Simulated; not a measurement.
Harmonic frequencies (cm⁻¹) at PBE0-D4/def2-TZVP from the program: 15, 29, 61, 147, 228, 231, 258, 324, 424, 577, 612, 689, 733, 735, 892, 955, 958, 990, 1156, 2218, 2220, 2222, 2712, 3972.

Each molecule was computed in one conformer, which needn't be the lowest.

Which molecule is it?
A. `[OH][Al]([SH])[O][SiH3]`
B. `C[S][Al]([Cl])[Cl]`
C. `[SiH3][O][AlH][Br]`
D. `C[O][AlH][F]`

A.

Wall times of runs on species here: PBE0-D4/def2-TZVP vibrational analysis (4 runs), 1.9 to 4.3 min each. They ran on 2 to 4 threads of AMD EPYC or Arm Neoverse V2 (where recorded). Some shared hosts; development build.
